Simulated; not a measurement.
The numbers below are computed, except where a source is named.
Initial-state core-level shifts of the dubnium ion Db+ when its valence configuration changes from [Rn] 5f14 6d2 7s2. Code: a radial shooting solver on a logarithmic mesh with Libxc functionals. Model: scalar-relativistic Kohn-Sham, r2SCAN, spin-polarised, spherical densities, finite nucleus; open shells are filled with parallel spins first (spin-orbit coupling, left out, can overturn this in heavy ions); meta-GGA in the generalised Kohn-Sham scheme; Fermi nuclear charge, rms radius 5.96 fm (estimated from 0.836 A^(1/3) + 0.57 fm). Shifts are changes of the shell-averaged eigenvalues in eV (positive: less bound); the change of the density at the nucleus, which sets a Mossbauer isomer shift, is in e/bohr^3, on a base of 2.136e+07.

valence,2p,4s,4d,6p,density at nucleus
5f13.5 6d2 7s2 7p0.5,-5.526,-5.707,-5.690,-3.291,+294
5f14 6d2 7s1 7p1,-1.734,-1.736,-1.735,-1.718,-677
5f14 6d1 7s2 7p1,-3.763,-3.729,-3.731,-3.459,+138
5f14 6d4,+3.429,+3.383,+3.388,+3.096,-1477
5f13 6d2 7s2 7p1,-11.140,-11.503,-11.467,-6.546,+601
5f14 6d2 7p2,-3.582,-3.585,-3.584,-3.501,-1439
5f14 6d2 7s1.5 7p0.5,-0.939,-0.940,-0.940,-0.920,-330
5f14 6d3 7s1,+1.874,+1.849,+1.852,+1.670,-712
5f12.5 6d2.5 7s2 7p1,-14.866,-15.437,-15.379,-8.016,+832

Cost: 10 timed runs behind this took 0.3 to 0.35 s of wall time each (median 0.34 s), on one thread (processor not recorded).
